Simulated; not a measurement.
Values are calculated unless marked as measured or tabulated.
All-electron atom: neutral copernicium in [Rn] 5f14 6d8 7s2 7p2 (a chosen configuration; the ground configuration is not known). Level of theory: Dirac Kohn-Sham, LDA (Slater exchange, Perdew-Wang correlation), spin-unpolarised, spherical densities, finite nucleus; open shells fill j = l - 1/2 first; Fermi nuclear charge, rms radius 6.07 fm (estimated from 0.836 A^(1/3) + 0.57 fm) (a radial shooting solver on a logarithmic mesh with Libxc functionals).

Unscreened Slater integrals over Kohn-Sham orbitals (hartree). Large and small components are both included. Empty in this configuration: 7p3/2.

integral            value
F0(7p1/2,7p1/2)   0.30509
F0(7p1/2,6d5/2)   0.36531
G3(7p1/2,6d5/2)  0.081480
F0(7p1/2,7s1/2)   0.33764
G1(7p1/2,7s1/2)   0.21802
F0(7p1/2,6d3/2)   0.37059
G1(7p1/2,6d3/2)  0.097289
F0(7p1/2,7p3/2)   0.24461
G2(7p1/2,7p3/2)   0.10478
F0(6d5/2,6d5/2)   0.52448
F2(6d5/2,6d5/2)   0.27675
F4(6d5/2,6d5/2)   0.18480
F0(6d5/2,7s1/2)   0.43273
G2(6d5/2,7s1/2)   0.15768
F0(6d5/2,6d3/2)   0.54383
F2(6d5/2,6d3/2)   0.28657
G2(6d5/2,6d3/2)   0.28483
G4(6d5/2,6d3/2)   0.19072
F0(6d5/2,7p3/2)   0.26878
F2(6d5/2,7p3/2)  0.078196
G1(6d5/2,7p3/2)  0.034967
G3(6d5/2,7p3/2)  0.026833
F0(7s1/2,7s1/2)   0.38523
F0(7s1/2,6d3/2)   0.44196
G2(7s1/2,6d3/2)   0.13899
F0(7s1/2,7p3/2)   0.25888
G1(7s1/2,7p3/2)  0.097538
F0(6d3/2,6d3/2)   0.56576
F2(6d3/2,6d3/2)   0.30021
F0(6d3/2,7p3/2)   0.27071
F2(6d3/2,7p3/2)  0.071849
G1(6d3/2,7p3/2)  0.025464
G3(6d3/2,7p3/2)  0.020947
F0(7p3/2,7p3/2)   0.21170
F2(7p3/2,7p3/2)   0.11039

Timing: the run behind this took 0.2 s of wall time on one thread (processor not recorded).
